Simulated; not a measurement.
Reactions of `N[SiH2][Se][SiH3]`.

Isolated molecules relaxed with PBE0-D4/def2-TZVP; ΔE leaves out vibrations. CCSD(T)/CBS is the MP2 limit (def2-TZVPP, def2-QZVPP) plus CCSD(T) − MP2 in def2-TZVPP, frozen cores. This one scheme is used for every species, atoms too. DFT in def2-TZVPP. No spin–orbit coupling; open shells (•) take unrestricted orbitals. Spin–orbit coupling would lower the free atoms: a little for Si; clearly for Se. For Se outer-core shells are correlated without core-valence functions, so the limit isn't a true one: a few kJ/mol of doubt a bond, and 10 to 20 or more in all where bonds break to atoms. Scalar relativity is left out up to krypton. One conformer a species, not always the lowest.

| reaction | PBE0-D4 (kJ/mol) | ωB97X-V (kJ/mol) | B2PLYP (kJ/mol) | MP2/CBS(def2) (kJ/mol) |
| --- | --- | --- | --- | --- |
| `N[SiH2][Se][SiH3]` → `[SiH3][SeH]` + `N[SiH]` | 243 | 238 | 220 | 257 |
| `N[SiH2][Se][SiH3]` + `N[SiH](N)Cl` → `N[SiH2]N[SiH](N)Cl` + `[SiH3][SeH]` | 8 | 0 | 0 | 8 |
| `N[SiH2][Se][SiH3]` + H₂Se → `N[SiH2][SeH]` + `[SiH3][SeH]` | 8 | 6 | 4 | 9 |
| `N[SiH2][Se][SiH3]` → `N[SiH2][SeH]` + `[SiH2]` | 316 | 310 | 294 | 329 |
| `N[SiH2][Se][SiH3]` + `O[SiH2]S` → `O[SiH2][Se][SiH3]` + `N[SiH2]S` | 8 | 7 | 8 | 7 |
| `N[SiH2][Se][SiH3]` + `FC[SiH3]` → `[SiH3]C[Se][SiH3]` + `N[SiH2]F` | -131 | -137 | -145 | -157 |
| `N[SiH2][Se][SiH3]` + `[CH3][AlH][OH]` → `[CH3][AlH][O][SiH3]` + `N[SiH2][SeH]` | -30 | -43 | -48 | -35 |
| `N[SiH2][Se][SiH3]` + `[AlH2][NH][SiH3]` → `[AlH2][N]([SiH3])[SiH3]` + `N[SiH2][SeH]` | 20 | 13 | 14 | 17 |
| `N[SiH2][Se][SiH3]` + `N[SiH](S)Cl` → `N[SiH2]S[SiH](N)Cl` + `[SiH3][SeH]` | -1 | -3 | 2 | 1 |
| `N[SiH2][Se][SiH3]` → 7 H• + N• + Se• + 2 Si• | 3362 | 3426 | 3344 | 3415 |

Task: Give the CCSD(T)/CBS values in the same order. (Best estimate.)

Result: Computed: 235, 3, 8, 304, 7, -148, -40, 14, 1, 3413 kJ/mol.

Largest T1 diagnostic: 0.015, for `N[SiH]`.

Wall times of runs on species here (3 to 14 atoms): PBE0-D4/def2-TZVPP single point (20 runs), 0.25 to 6 s each on 2 to 4 threads, plus one NVIDIA H100 GPU for 2 of the runs; CCSD(T)/def2-QZVPP single point (3 runs), 2.1 to 30 s each on 2 threads; PBE0-D4/def2-TZVP relaxation (19 runs), 1.3 s to 2.7 min each on 2 to 4 threads, plus one NVIDIA H100 GPU for 2 of the runs; PBE0-D4/def2-TZVP vibrational analysis (15 runs), 0.9 s to 3.6 min each on 2 to 4 threads. They ran on various AMD EPYC, Arm Neoverse and Intel Xeon processors (where recorded). Some hosts and some GPUs were shared, and the program was a development build.
